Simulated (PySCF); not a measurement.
Ligands exchanged one at a time, Ge OCH3-SH. Isolated molecules, 0 K electronic values unless said otherwise. One relaxed conformer stands for each flexible species; it need not be the lowest. Strings in code marks are SMILES.

Calculation: PBE0-D4/def2-TZVP // PBE0-D4/def2-SVP in PySCF. All candidates: neutral, multiplicity 1. Delta-SCF ions had no search for a lower state. 

```json
{
 "vertical ionisation energy (Delta-SCF)": "9.60 eV",
 "HOMO": "-7.78 eV",
 "HOMO–LUMO gap": "7.23 eV"
}
```

Question: Name which member has these values.
A. `[SH][Ge]([SH])([SH])[SH]`
B. `C[O][Ge]([SH])([SH])[O]C`
C. `C[O][Ge]([O]C)([O]C)[O]C`
D. `C[O][Ge]([SH])([SH])[SH]`

Answer: B, `C[O][Ge]([SH])([SH])[O]C`. The others give `C[O][Ge]([SH])([SH])[SH]`: 9.37 eV, -7.55 eV, 6.49 eV; `C[O][Ge]([O]C)([O]C)[O]C`: 9.76 eV, -8.05 eV, 8.32 eV; `[SH][Ge]([SH])([SH])[SH]`: 9.35 eV, -7.63 eV, 6.25 eV
